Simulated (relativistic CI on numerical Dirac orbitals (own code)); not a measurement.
## One change at a time: Mt LXI

Base calculation: Dirac-Coulomb-Breit CI, separate exchange-only KLI orbitals for each configuration, QED by a radiative potential, unscaled Slater integrals.

Configuration list (outside the closed core [Ar] 3d10): 4s2 4p6 4d10 4f3, 4s2 4p6 4d9 4f4, 4s2 4p6 4d10 4f2 5s, 4s2 4p5 4d10 4f4, 4s2 4p6 4d10 4f2 5p, 4s2 4p6 4d10 4f 5s2, 4s 4p6 4d10 4f4, 4s2 4p6 4d9 4f3 5s, 4s2 4p6 4d10 4f 5s 5p, 4s2 4p6 4d10 4f2 5d, 4s2 4p6 4d9 4f2 5s2, 4s2 4p6 4d10 4f2 6s, 4s 4p6 4d10 4f2 5s2. Levels of other configurations are missing.

Variants: (1) one mean potential for all configurations. Shifts of the energy above 4s2 4p6 4d10 4f3 4I°_9/2, in cm⁻¹, for the lowest level and the first level of each name with at least 55 % of one term (blank where a level changes its place among those of its configuration and J or its character, or is not in the variant):

```
                    Level    Base  Δ(1)
 4s2 4p6 4d10 4f3 4I°_9/2       0     0
4s2 4p6 4d10 4f3 4I°_11/2  290172  -293
4s2 4p6 4d10 4f3 2K°_13/2  361340  -224
 4s2 4p6 4d10 4f3 4F°_5/2  364390  -191
 4s2 4p6 4d10 4f3 4G°_7/2  407477  -147
 4s2 4p6 4d10 4f3 4D°_1/2  429829  -110
4s2 4p6 4d10 4f3 4I°_13/2  611257  -534
4s2 4p6 4d10 4f3 2H°_11/2  666926  -471
 4s2 4p6 4d10 4f3 2D°_5/2  707250  -419
 4s2 4p6 4d10 4f3 2P°_1/2  728797  -389
4s2 4p6 4d10 4f3 2I°_13/2  732721  -398
4s2 4p6 4d10 4f3 2L°_17/2  741417  -398
```

At this charge energies of transitions that change n are usually good to better than 1 %, and those within a shell (Δn = 0) to a few per cent.

Ionisation energy from the two ground configurations alone: base 3797.61 eV.

LS names give the leading component of a level, which can be under half, so a name can repeat, a term be missing and a line seem to break the LS rules.

Timing: of two timed runs behind this, the shorter took 3.3 s of wall time and the longer 3.7 s, on one thread (processor not recorded).
